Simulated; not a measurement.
Coupled-cluster diagnostics for Nb(NEt)(OMe)3 (C₅H₁₄NNbO₃).

Geometry of the singlet (r2SCAN-D4/def2-SVP):

Cartesian coordinates in Å:
```
Nb -0.8467 0.6476 -0.0594
N 0.7185 -0.1026 0.2863
C 1.9641 -0.7510 0.5374
C 2.0829 -2.0950 -0.1784
H 2.7986 -0.0938 0.2212
H 2.0948 -0.9018 1.6279
H 3.0519 -2.5736 0.0367
H 1.2797 -2.7755 0.1450
H 1.9956 -1.9629 -1.2684
O -1.2077 0.4293 -1.9179
C -0.7321 -0.1093 -3.1160
H -1.3365 -0.9858 -3.4123
H 0.3227 -0.4298 -3.0279
H -0.8002 0.6397 -3.9249
O -0.7306 2.4919 0.4081
C 0.1157 3.4729 0.9312
H 1.1132 3.0623 1.1754
H -0.3175 3.9017 1.8527
H 0.2471 4.2938 0.2035
O -2.1619 -0.2437 0.9942
C -2.3650 -1.2650 1.9254
H -1.4207 -1.7858 2.1716
H -3.0781 -2.0098 1.5286
H -2.7878 -0.8540 2.8597
```

In the def2 sets Nb takes a core potential; there is no spin–orbit coupling. Correlated methods freeze 9 core orbitals; core or outer-core shells of Nb are correlated, in sets that lack core-valence functions.

Q: Estimate the CCSD(T) correlation energy, the shares of MP2 and (T), T1 and the reference's ⟨S²⟩ for: charge 0, singlet, own geometry in def2-TZVP; and the rough time on 2 threads of AMD EPYC 7R13 on a shared host and a share (18 GiB) of an NVIDIA H100 80GB HBM3.

A: 
| state | basis | correlation (eV) | MP2 share (%) | (T) share (%) | T1 | ⟨S²⟩ (pure) | wall time |
| --- | --- | --- | --- | --- | --- | --- | --- |
| charge 0, singlet, own geometry | def2-TZVP | -63.012 | 94.6 | 4.4 | 0.017 | 0.00 (0.00) | 38 s |
Customary marks for T1 are 0.02 (closed shells), 0.045 (open shells) and about 0.05 (3d metals). T1 stays under 0.02 throughout.
